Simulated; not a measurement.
Results of a calculation; reference values are marked as such.
As III, configuration [Ar] 3d10 4s1 4p1 5p1 (not the ground configuration). Code: a radial shooting solver on a logarithmic mesh with Libxc functionals. Model: scalar-relativistic Kohn-Sham, PBE, spin-polarised, spherical densities, finite nucleus; open shells are filled with parallel spins first; Fermi nuclear charge, rms radius 4.0968 fm.

X-ray form factor f0, the Fourier transform of the density (f0(0) = 31):

| sin(theta)/lambda (1/angstrom) | f0 (electrons) |
|---|---|
| 0.05 | 30.302 |
| 0.1 | 28.884 |
| 0.15 | 27.470 |
| 0.2 | 26.027 |
| 0.25 | 24.462 |
| 0.3 | 22.850 |
| 0.4 | 19.767 |
| 0.5 | 16.975 |
| 0.6 | 14.513 |
| 0.8 | 10.744 |
| 1 | 8.412 |
| 1.25 | 6.821 |
| 1.5 | 5.915 |
| 2 | 4.606 |

Timing: the calculation behind this took 0.21 s of wall time on one thread of Arm Neoverse V2. The host was shared, so the time is rough.
